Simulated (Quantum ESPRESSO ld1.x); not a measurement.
Q: Species: the francium ion Fr28+. Configuration: [Kr] 4d10 4f13 (the NIST ground configuration). All-electron calculation, non-relativistic Kohn-Sham, LDA (Slater exchange, VWN5 correlation), spin-unpolarised, spherical densities, point nucleus; relativity is left out, which matters for an element this heavy. Program: ld1.x of Quantum ESPRESSO 7.5. Some entries of the table are withheld. Estimate them.

orbital,occ.,eigenvalue (eV),<r> (bohr),<r^2> (bohr^2)
1s,2,(1),0.01740,0.0004043
2s,2,-16070.461,0.07295,0.006232
2p,6,-15547.406,0.06154,0.004581
3s,2,-4519.762,0.1823,(2)
3p,6,-4266.708,0.1731,0.03458
3d,10,-3793.386,0.1503,0.02629
4s,2,-1627.415,0.3881,0.1692
4p,6,-1512.630,0.3877,0.1699
4d,10,-1299.474,0.3837,0.1686
4f,13,-1007.507,0.3687,0.1574
5s,0,-812.146,0.7277,0.5887
5p,0,-762.595,(3),0.6155

A: 
(1) 1s eigenvalue (eV): -90139.845
(2) 3s <r^2> (bohr^2): 0.03782
(3) 5p <r> (bohr): 0.7428

Cost: the calculation behind this took 1.3 s on one thread (processor not recorded).
